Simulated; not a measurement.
# Nudged elastic band run: C2H6GaOP

Input file:

```yaml
crystal:
  periodic: [false, false, false]
  atoms:
    - { symbol: P, position_ang: [-0.779805, 2.084362, 2.128856] }
    - { symbol: Ga, position_ang: [-0.12386, 0.541261, 0.50457] }
    - { symbol: C, position_ang: [0.947301, -0.986297, -0.24412] }
    - { symbol: C, position_ang: [0.244592, -0.608331, -1.571801] }
    - { symbol: O, position_ang: [-0.594336, 0.515764, -1.27095] }
    - { symbol: H, position_ang: [-2.151698, 1.995753, 1.731931] }
    - { symbol: H, position_ang: [-0.900844, 1.075308, 3.136383] }
    - { symbol: H, position_ang: [2.039387, -0.848855, -0.23856] }
    - { symbol: H, position_ang: [0.709643, -1.987187, 0.14668] }
    - { symbol: H, position_ang: [0.974766, -0.337272, -2.358472] }
    - { symbol: H, position_ang: [-0.365146, -1.444514, -1.964517] }
basis:
  gaussian: { orbitals: def2-SVP }
hamiltonian:
  xc: b3lyp
neb:
  order_check: false
  images: 7
  f_tol: 0.05
  max_iterations: 60
  final_atoms:
    - { symbol: P, position_ang: [-1.59445567, 1.3014997, 2.29108193] }
    - { symbol: Ga, position_ang: [-0.42709935, 0.24944657, 0.56474384] }
    - { symbol: C, position_ang: [0.90942577, -1.02050803, -0.23601111] }
    - { symbol: C, position_ang: [0.26177293, -0.59271562, -1.57654741] }
    - { symbol: O, position_ang: [-0.76405885, 0.35071022, -1.2387085] }
    - { symbol: H, position_ang: [-1.55886935, 2.56160072, 1.61530559] }
    - { symbol: H, position_ang: [-0.40206257, 1.55699395, 3.03953716] }
    - { symbol: H, position_ang: [1.96741345, -0.74175076, -0.11733444] }
    - { symbol: H, position_ang: [0.78683262, -2.08202506, 0.02701158] }
    - { symbol: H, position_ang: [0.99893907, -0.12653789, -2.25803994] }
    - { symbol: H, position_ang: [-0.17783804, -1.45672178, -2.1110387] }
  initial_path:
    images:
      - { positions_ang: [[-0.779805, 2.084362, 2.128856], [-0.12386, 0.541261, 0.50457], [0.947301, -0.986297, -0.24412], [0.244592, -0.608331, -1.571801], [-0.594336, 0.515764, -1.27095], [-2.151698, 1.995753, 1.731931], [-0.900844, 1.075308, 3.136383], [2.039387, -0.848855, -0.23856], [0.709643, -1.987187, 0.14668], [0.974766, -0.337272, -2.358472], [-0.365146, -1.444514, -1.964517]] }
      - { positions_ang: [[-0.90703278, 2.01515492, 2.15475986], [-0.13306398, 0.49896096, 0.55794337], [0.98040799, -0.98351842, -0.25310293], [0.22288513, -0.61163987, -1.54449889], [-0.64542021, 0.46741282, -1.20228479], [-1.92525175, 2.17309149, 1.58718874], [-0.98538057, 1.00240811, 3.15150509], [2.05981989, -0.8088998, -0.2895231], [0.78963865, -1.99709292, 0.11220126], [0.9105296, -0.29665127, -2.34158037], [-0.36713195, -1.45923401, -1.93260826]] }
      - { positions_ang: [[-1.03426057, 1.94594784, 2.18066372], [-0.14226796, 0.45666092, 0.61131675], [1.01351498, -0.98073985, -0.26208586], [0.20117826, -0.61494874, -1.51719677], [-0.69650443, 0.41906163, -1.13361959], [-1.69880551, 2.35042998, 1.44244648], [-1.06991714, 0.92950822, 3.16662719], [2.08025278, -0.7689446, -0.3404862], [0.8696343, -2.00699884, 0.07772252], [0.84629319, -0.25603055, -2.32468873], [-0.3691179, -1.47395403, -1.90069951]] }
      - { positions_ang: [[-1.16148835, 1.87674076, 2.20656758], [-0.15147195, 0.41436087, 0.66469012], [1.04662197, -0.97796127, -0.27106878], [0.17947138, -0.61825761, -1.48989466], [-0.74758864, 0.37071045, -1.06495438], [-1.47235926, 2.52776847, 1.29770423], [-1.15445371, 0.85660833, 3.18174928], [2.10068567, -0.72898939, -0.3914493], [0.94962995, -2.01690475, 0.04324378], [0.78205679, -0.21540982, -2.3077971], [-0.37110385, -1.48867404, -1.86879077]] }
      - { positions_ang: [[-1.28871614, 1.80753368, 2.23247143], [-0.16067593, 0.37206083, 0.7180635], [1.07972896, -0.9751827, -0.28005171], [0.15776451, -0.62156648, -1.46259254], [-0.79867286, 0.32235927, -0.99628917], [-1.24591302, 2.70510696, 1.15296197], [-1.23899028, 0.78370845, 3.19687137], [2.12111856, -0.68903419, -0.4424124], [1.02962559, -2.02681067, 0.00876504], [0.71782039, -0.1747891, -2.29090546], [-0.3730898, -1.50339406, -1.83688202]] }
      - { positions_ang: [[-1.36515102, 1.68102519, 2.24712406], [-0.22728178, 0.34140726, 0.67973359], [1.03715316, -0.98651403, -0.26904156], [0.18376662, -0.61435376, -1.49108126], [-0.79001936, 0.329447, -1.056894], [-1.3241521, 2.6692304, 1.26854787], [-1.02975835, 0.97702982, 3.15753782], [2.08269229, -0.70221334, -0.36114291], [0.96892735, -2.04061427, 0.01332667], [0.78810006, -0.1627263, -2.28268908], [-0.32427686, -1.49172599, -1.90542119]] }
      - { positions_ang: [[-1.4415859, 1.55451669, 2.26177668], [-0.29388764, 0.3107537, 0.64140367], [0.99457737, -0.99784536, -0.25803141], [0.20976872, -0.60714105, -1.51956998], [-0.78136585, 0.33653474, -1.11749884], [-1.40239119, 2.63335384, 1.38413378], [-0.82052643, 1.1703512, 3.11820427], [2.04426601, -0.71539248, -0.27987342], [0.9082291, -2.05441786, 0.01788831], [0.85837973, -0.1506635, -2.2744727], [-0.27546392, -1.48005792, -1.97396036]] }
      - { positions_ang: [[-1.51802079, 1.4280082, 2.2764293], [-0.36049349, 0.28010013, 0.60307376], [0.95200157, -1.0091767, -0.24702126], [0.23577082, -0.59992834, -1.5480587], [-0.77271235, 0.34362248, -1.17810367], [-1.48063027, 2.59747728, 1.49971968], [-0.6112945, 1.36367257, 3.07887071], [2.00583973, -0.72857162, -0.19860393], [0.84753086, -2.06822146, 0.02244995], [0.9286594, -0.13860069, -2.26625632], [-0.22665098, -1.46838985, -2.04249953]] }
      - { positions_ang: [[-1.59445567, 1.3014997, 2.29108193], [-0.42709935, 0.24944657, 0.56474384], [0.90942577, -1.02050803, -0.23601111], [0.26177293, -0.59271562, -1.57654741], [-0.76405885, 0.35071022, -1.2387085], [-1.55886935, 2.56160072, 1.61530559], [-0.40206257, 1.55699395, 3.03953716], [1.96741345, -0.74175076, -0.11733444], [0.78683262, -2.08202506, 0.02701158], [0.99893907, -0.12653789, -2.25803994], [-0.17783804, -1.45672178, -2.1110387]] }
```

Launched with:

```bash
$ dft run input.yaml --threads 2 --pin off --max-ram 3072MiB --backend cpu --events-out ev --progress --plain --runs-dir out
```

Output, in part (warnings, iteration lines, the closing report on the highest movable image, with atoms numbered from 0):

```
NEB end point (image 0): max|allowed force component| = 1.388e-2 eV/Å (the criterion of neb.relax_end_points is 1.000e-2)
NEB end point (image 8): max|allowed force component| = 5.068e-3 eV/Å (the criterion of neb.relax_end_points is 1.000e-2)
NEB iter   1: max|band force component| = 1.389e1 eV/Å  barrier→ = 3.5420 eV  barrier← = 3.5420 eV  Δτ_max = 0.2000 Å  (258 SCF iters)
NEB iter   2: max|band force component| = 5.648e0 eV/Å  barrier→ = 2.3951 eV  barrier← = 2.3951 eV  Δτ_max = 0.2000 Å  (219 SCF iters)
NEB iter   3: max|band force component| = 2.561e0 eV/Å  barrier→ = 1.4478 eV  barrier← = 1.4478 eV  Δτ_max = 0.2000 Å  (212 SCF iters)
NEB iter   4: max|band force component| = 9.675e-1 eV/Å  barrier→ = 1.0069 eV  barrier← = 1.0069 eV  Δτ_max = 0.1988 Å  (206 SCF iters)
NEB iter   5: max|band force component| = 6.258e-1 eV/Å  barrier→ = 0.8697 eV  barrier← = 0.8697 eV  CI = image 4  Δτ_max = 0.1915 Å  (202 SCF iters)
NEB iter   6: max|band force component| = 2.856e-1 eV/Å  barrier→ = 0.8847 eV  barrier← = 0.8847 eV  CI = image 4  Δτ_max = 0.1997 Å  (199 SCF iters)
NEB iter   7: max|band force component| = 2.758e-1 eV/Å  barrier→ = 0.8659 eV  barrier← = 0.8659 eV  CI = image 4  Δτ_max = 0.1992 Å  (203 SCF iters)
NEB iter   8: max|band force component| = 1.998e-1 eV/Å  barrier→ = 0.8558 eV  barrier← = 0.8558 eV  CI = image 4  Δτ_max = 0.1533 Å  (207 SCF iters)
NEB iter   9: max|band force component| = 1.242e-1 eV/Å  barrier→ = 0.8509 eV  barrier← = 0.8509 eV  CI = image 4  Δτ_max = 0.0709 Å  (192 SCF iters)
NEB iter  10: max|band force component| = 9.060e-2 eV/Å  barrier→ = 0.8480 eV  barrier← = 0.8480 eV  CI = image 4  Δτ_max = 0.0443 Å  (188 SCF iters)
NEB iter  11: max|band force component| = 7.854e-2 eV/Å  barrier→ = 0.8470 eV  barrier← = 0.8470 eV  CI = image 4  Δτ_max = 0.0320 Å  (189 SCF iters)
NEB iter  12: max|band force component| = 7.043e-2 eV/Å  barrier→ = 0.8465 eV  barrier← = 0.8465 eV  CI = image 4  Δτ_max = 0.0281 Å  (190 SCF iters)
NEB iter  13: max|band force component| = 5.715e-2 eV/Å  barrier→ = 0.8464 eV  barrier← = 0.8464 eV  CI = image 4  Δτ_max = 0.0144 Å  (194 SCF iters)
NEB iter  14: max|band force component| = 1.410e-2 eV/Å  barrier→ = 0.8463 eV  barrier← = 0.8463 eV  CI = image 4  Δτ_max = 0.0000 Å  (380 SCF iters)
Total energy: -65873.95299734 eV, -2420.8231216831 hartree
Atom 0 at    -1.102096     1.609433     2.081091 Å, force    -0.001095     0.000432    -0.000037 eV/Å
Atom 1 at    -0.253296     0.364762     0.449595 Å, force     0.000829    -0.002954     0.002872 eV/Å
Atom 2 at     0.952189    -1.046434    -0.288689 Å, force     0.000476     0.000924    -0.000765 eV/Å
Atom 3 at     0.282832    -0.664373    -1.635808 Å, force    -0.004748     0.003243     0.003785 eV/Å
Atom 4 at    -0.660299     0.376492    -1.339255 Å, force     0.002991    -0.002418    -0.002217 eV/Å
Atom 5 at    -2.090050     2.593794     1.932688 Å, force     0.000088     0.000307    -0.000290 eV/Å
Atom 6 at    -0.709614     1.509431     3.423140 Å, force     0.000287     0.000173    -0.000866 eV/Å
Atom 7 at     2.029639    -0.836423    -0.223333 Å, force     0.000414    -0.000547    -0.000883 eV/Å
Atom 8 at     0.758108    -2.071719     0.058338 Å, force    -0.000318     0.000926     0.000130 eV/Å
Atom 9 at     1.028890    -0.304259    -2.369552 Å, force     0.001124     0.000407    -0.000678 eV/Å
Atom 10 at    -0.236304    -1.530712    -2.088214 Å, force    -0.000049    -0.000493    -0.001052 eV/Å
Dipole moment:     0.192538    -0.095483     0.451548 e Å
```

The run converged. A vibrational analysis at the climbing image gives one clearly imaginary mode, 604i cm⁻¹: a first-order saddle point.

Final band (atoms are numbered from 1 in the order of the input):

```json
{"image": "0", "path coordinate (Å)": "0.00", "energy (kJ/mol)": "0.0", "height of P1 over the plane of its neighbours (Å)": "0.88"}
{"image": "1", "path coordinate (Å)": "0.34", "energy (kJ/mol)": "1.7", "height of P1 over the plane of its neighbours (Å)": "0.84"}
{"image": "2", "path coordinate (Å)": "0.68", "energy (kJ/mol)": "12.3", "height of P1 over the plane of its neighbours (Å)": "0.70"}
{"image": "3", "path coordinate (Å)": "1.01", "energy (kJ/mol)": "51.2", "height of P1 over the plane of its neighbours (Å)": "0.39"}
{"image": "4", "path coordinate (Å)": "1.35", "energy (kJ/mol)": "81.7", "height of P1 over the plane of its neighbours (Å)": "0.00"}
{"image": "5", "path coordinate (Å)": "1.69", "energy (kJ/mol)": "51.4", "height of P1 over the plane of its neighbours (Å)": "-0.38"}
{"image": "6", "path coordinate (Å)": "2.02", "energy (kJ/mol)": "12.5", "height of P1 over the plane of its neighbours (Å)": "-0.70"}
{"image": "7", "path coordinate (Å)": "2.36", "energy (kJ/mol)": "1.7", "height of P1 over the plane of its neighbours (Å)": "-0.84"}
{"image": "8", "path coordinate (Å)": "2.70", "energy (kJ/mol)": "0.0", "height of P1 over the plane of its neighbours (Å)": "-0.88"}
```

Run time: 5 min on 2 threads of Intel(R) Xeon(R) Platinum 8488C (Sapphire Rapids), on a shared host, peak memory 0.34 GiB.
